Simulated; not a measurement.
A set of 12 reactions (ligand exchange), with CCSD(T)/CBS values in kJ/mol:

```tsv
reaction	ΔE
`O[SiH2][SiH]([SiH3])S` + `[BH2][AlH][OH]` → `[BH2][AlH][O][SiH3]` + `O[SiH2][SiH2]S`	-99.3
`[GaH2][GaH2]` + `OCC(F)(F)F` → `FC(F)(F)C[O][GaH2]` + `[GaH3]`	-32.8
`BO[SiH2]B` + `C=C=N` → `BN=C=C` + `B[SiH2]O`	18.2
`[SiH3]BO[SiH3]` + `ClB[SeH]` → `[SiH3][Se]BCl` + `BO[SiH3]`	-81.4
`FC(F)(F)C[O][GaH2]` + `NBO` → `OB[NH][GaH2]` + `OCC(F)(F)F`	33.5
`C[SiH2]N[SiH2]F` + `S[SiH2]Cl` → `F[SiH2]S[SiH2]Cl` + `C[SiH2]N`	14.3
`B[CH]([SiH3])[GeH3]` + `C#C[SiH2]S` → `C#C[SiH2]S[SiH3]` + `B[CH2][GeH3]`	-52.8
`[SiH3]BO[SiH3]` + `N[SiH](N)N` → `N[SiH](N)N[SiH3]` + `OB[SiH3]`	26.0
`C[S][Ge][NH2]` + NH₃ → `[NH2][Ge][NH2]` + CH₃SH	43.7
`O[SiH2][BH][GeH3]` + `N[SiH3]` → `[SiH3][NH][GeH3]` + `B[SiH2]O`	-4.0
`O[SiH2]SC[SiH3]` + `OCO` → `OCO[SiH2]O` + `[SiH3]CS`	-47.3
`[SiH3]BO[SiH3]` + `[OH][Al]([Cl])[Cl]` → `[SiH3][O][Al]([Cl])[Cl]` + `BO[SiH3]`	-130.2
```

Calculated with an electronic-structure code (gas phase, PBE0-D4/def2-TZVP geometries, no zero-point term in ΔE). CCSD(T)/CBS is the MP2 limit (def2-TZVPP, def2-QZVPP) plus CCSD(T) − MP2 in def2-TZVPP, frozen cores. This one scheme is used for every species. DFT in def2-TZVPP. B3LYP here is the variant with VWN-RPA as its local correlation; programs differ in this. For Ga, Ge, Se outer-core shells are correlated without core-valence functions, which leaves a few kJ/mol of doubt a bond. Scalar relativity is left out up to krypton. Each species was taken in one conformer, which may not be the lowest. Close contacts that the SMILES don't draw, and that count in the energies: Ga···O 2.21 Å in `OB[NH][GaH2]`.

Task: Give the mean, mean absolute and largest difference (level minus CCSD(T)/CBS, kJ/mol) for: PBE-D4, r2SCAN-D4, B3LYP-D4, ωB97M-V, PBE, r2SCAN, B3LYP, HF/def2-TZVPP, MP2/def2-TZVPP, SCS-MP2/def2-TZVPP, CCSD(T)/def2-TZVPP, HF/def2-QZVPP, SCS-MP2/def2-QZVPP, CCSD/CBS(def2). (An estimate is asked.)

Result: Computed: 
| level | mean | mean absolute | largest |
| --- | --- | --- | --- |
| PBE-D4 | 6.6 | 12.9 | 27.3 |
| r2SCAN-D4 | 0.6 | 4.8 | -11.5 |
| B3LYP-D4 | 0.4 | 3.2 | 12.5 |
| ωB97M-V | -1.1 | 1.9 | -4.0 |
| PBE | 6.6 | 12.2 | 27.4 |
| r2SCAN | 0.6 | 4.4 | -11.7 |
| B3LYP | 0.4 | 5.6 | 12.9 |
| HF/def2-TZVPP | -7.5 | 14.8 | -33.5 |
| MP2/def2-TZVPP | -4.2 | 4.2 | -11.4 |
| SCS-MP2/def2-TZVPP | -4.9 | 6.3 | -13.2 |
| CCSD(T)/def2-TZVPP | -0.7 | 2.9 | -5.5 |
| HF/def2-QZVPP | -8.1 | 16.1 | -36.3 |
| SCS-MP2/def2-QZVPP | -4.8 | 6.2 | -13.0 |
| CCSD/CBS(def2) | -0.7 | 2.2 | -4.6 |

The largest T1 diagnostic in the set is 0.017, for `BN=C=C` (customary mark 0.02).

CCSD(T)/CBS is a level of theory with its own doubt, and the functionals carry their triple-zeta basis error, so these figures describe this set and don't rank the functionals.

Wall times of runs on species here (4 to 14 atoms): PBE-D4/def2-TZVPP single point (42 runs), 0.4 to 6 s each on 2 to 4 threads; B3LYP-D4/def2-TZVPP single point (42 runs), 0.5 to 11 s each on 2 to 4 threads; B97M-V/def2-TZVPP single point (31 runs), 0.9 to 14 s each on 2 to 4 threads; CCSD(T)/def2-QZVPP single point (8 runs), 3.1 to 54 s each on 2 to 4 threads, plus one NVIDIA H100 GPU for 3 of the runs; PBE0-D4/def2-TZVP relaxation (42 runs), 2.3 s to 2 min each on 2 to 4 threads, plus one NVIDIA H100 GPU for 3 of the runs; PBE0-D4/def2-TZVP vibrational analysis (31 runs), 7.5 s to 4.6 min each on 2 to 4 threads, plus one NVIDIA H100 GPU for one of the runs. They ran on various AMD EPYC, Arm Neoverse and Intel Xeon processors (where recorded). Some hosts and some GPUs were shared, so the times are rough. The program was a development build.
